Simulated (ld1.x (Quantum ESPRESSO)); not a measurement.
# antimony (Sb): RRKJ pseudisation with LDA (PZ), scalar-relativistic reference atom.

ld1.x (Quantum ESPRESSO) 7.5 was run on this input:

```
&input
   title='Sb', zed=51., rel=1, dft='PZ', iswitch=3,
   config='[Kr] 4d10 5s2 5p1.5',
   nld=3, rlderiv=1.90, eminld=-5.0, emaxld=5.0, deld=0.02
 /
 &inputp
   pseudotype=2, tm=.false., rho0=0.01, lloc=-2, rcloc=1.05,
   nlcc=.false.,
   file_pseudopw='Sb.UPF', file_wfcaegen='ae.wfc', file_wfcncgen='nc.wfc', file_beta='beta', file_chi='chi'
 /
3
5S  1  0   2.00   0.00  1.35  1.35  0.0
5P  2  1   1.50   0.00  1.75  1.75  0.0
4D  3  2  10.00   0.00  1.35  1.35  0.0
 &test
   configts(1)='4d10 5s2 5p1.5'
 /
```

Command:

```bash
ld1.x < Sb.in > Sb.out
```

The program printed (shortened: banner, matrices, multipoles, cross overlaps and the repeated all-electron block are left out):

```
[... start of the log left out ...]

     normalization and overlap integrals

     s(1S/1S) =  1.000000  <r> =   0.0284  <r2> =    0.0011  r(max) =   0.0184
     s(2S/2S) =  1.000000  <r> =   0.1227  <r2> =    0.0178  r(max) =   0.1034
     s(2P/2P) =  1.000000  <r> =   0.1072  <r2> =    0.0140  r(max) =   0.0826
     s(3S/3S) =  1.000000  <r> =   0.3311  <r2> =    0.1253  r(max) =   0.2991
     s(3P/3P) =  1.000000  <r> =   0.3292  <r2> =    0.1257  r(max) =   0.2954
     s(4S/4S) =  1.000000  <r> =   0.7906  <r2> =    0.7073  r(max) =   0.7176
     s(4P/4P) =  1.000000  <r> =   0.8521  <r2> =    0.8296  r(max) =   0.7639
     s(3D/3D) =  1.000000  <r> =   0.3056  <r2> =    0.1108  r(max) =   0.2449
     s(4D/4D) =  1.000000  <r> =   1.0282  <r2> =    1.2483  r(max) =   0.8442
     s(5S/5S) =  1.000000  <r> =   2.1155  <r2> =    5.0484  r(max) =   1.8555
     s(5P/5P) =  1.000000  <r> =   2.5621  <r2> =    7.4481  r(max) =   2.2104

     ------------------------ End of All-electron run ------------------------

     --------------------- Generating NC pseudopotential ---------------------

      Generating local potential from pseudized AE potential:
      Matching radius rcloc =   1.0500
      Enforcing V''(0)=0 (lloc=-2)

      Local pseudo, rcloc= 1.044 Estimated cut-off energy=    29.01 Ry
     Message from routine compute phi:
     negative determinant

      ld=   1.722985 f2ae -2.578649 faenor  0.105804
           0        1244        1243   98.807584428255225

 %%%%%%%%%%%%%%%%%%%%%%%%%%%%%%%%%%%%%%%%%%%%%%%%%%%%%%%%%%%%%%%%%%%%%%%%%%%%%%
     Error in routine compute_chi (1):
     n is too large
 %%%%%%%%%%%%%%%%%%%%%%%%%%%%%%%%%%%%%%%%%%%%%%%%%%%%%%%%%%%%%%%%%%%%%%%%%%%%%%

     stopping ...
```

The run stopped because the Bessel-function wave could not be built (negative determinant in compute_phi), and the routine for χ then failed on it.

The run took about 0.68 s on one core of a shared server CPU.
